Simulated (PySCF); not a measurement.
# Spin states and ions at one geometry of Bi(CH3)I2

PySCF 2.14.0, RKS PBE, Bi def2-SVP with ECP60, C def2-SVP, H def2-SVP, I def2-SVP with ECP28; non-relativistic Hamiltonian with scalar-relativistic core potentials where named; density fitting; no spin-orbit coupling; singlets restricted, open shells unrestricted. The geometry is relaxed for charge 0, singlet, vacuum:

```xyz
7

Bi    0.6490    0.0000    0.8827
C     2.6589    0.0000   -0.2319
H     2.4492    0.0000   -1.3169
H     3.2172    0.9121    0.0543
H     3.2172   -0.9121    0.0543
I    -0.3749    2.2405   -0.5659
I    -0.3749   -2.2405   -0.5659
```

Energies count from the relaxed state; an electron taken off or put on is at rest in vacuum. Charges and spins are Mulliken's.

```csv
state,energy (eV),spin squared,charge on Bi1 (e),spin on Bi1 (e),dipole about the centre of mass (D)
"charge 0, singlet, vacuum",0.00,0.00,0.49,0.00,3.29
"charge 0, triplet, vacuum",2.80,2.00,0.27,0.84,2.10
"charge -1, doublet, vacuum",-0.92,0.75,0.14,0.76,2.33
```

Question: What does the state charge +1, doublet, vacuum give?

Answer: energy (eV) 8.47, spin squared 0.75, charge on Bi1 (e) 0.61, spin on Bi1 (e) 0.03, dipole about the centre of mass (D) 3.00.

With an electron taken off (doublet) the charges change, summed by element, by Bi +0.12 e, C +0.02 e, H +0.16 e, I +0.70 e. The vertical ionisation energy is 8.47 eV, against −ε(HOMO) = 6.04 eV of the relaxed state. The level lies 2.4 eV too high, as is usual for semilocal functionals and global hybrids, which keep a self-interaction error.

With an electron put on (doublet) the charges change, summed by element, by Bi -0.35 e, C +0.03 e, H -0.14 e, I -0.54 e. The vertical electron affinity is 0.92 eV, against −ε(LUMO) = 3.28 eV of the relaxed state. The basis has no diffuse functions, which an added electron needs. The added electron's level lies above zero.

Open shells may have lower solutions than those found.

Run times: 5 timed runs behind this (inputs of 7 atoms) took 4.3 to 40 s of wall time each (median 7.1 s), on 2 threads of Arm Neoverse V2. The hosts were shared, so the times are rough.
